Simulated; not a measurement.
C$_{3}$H$_{9}$As, SMILES `CCC[AsH2]`, charge 0, multiplicity 1.

Q: Give a relaxed structure at PBE0-D4/def2-TZVP. (An estimate is asked.)

A: the program gave:
Cartesian coordinates in Å:
```
C -0.324 -0.031 -1.770
C 0.348 -0.144 -0.410
C -0.576 0.238 0.731
As 0.189 0.134 2.549
H -0.661 0.992 -1.959
H 0.358 -0.311 -2.576
H -1.199 -0.684 -1.832
H 1.238 0.493 -0.384
H 0.706 -1.167 -0.259
H -1.466 -0.400 0.742
H -0.935 1.265 0.615
H 1.489 0.851 2.198
H 0.834 -1.235 2.355
```
Point group Cs.
This is one stationary point; other conformers may exist.

Wall time of a run on this molecule: PBE0-D4/def2-TZVP vibrational analysis, 70 s. It ran on 4 threads of AMD EPYC 9R45. Shared host; development build.
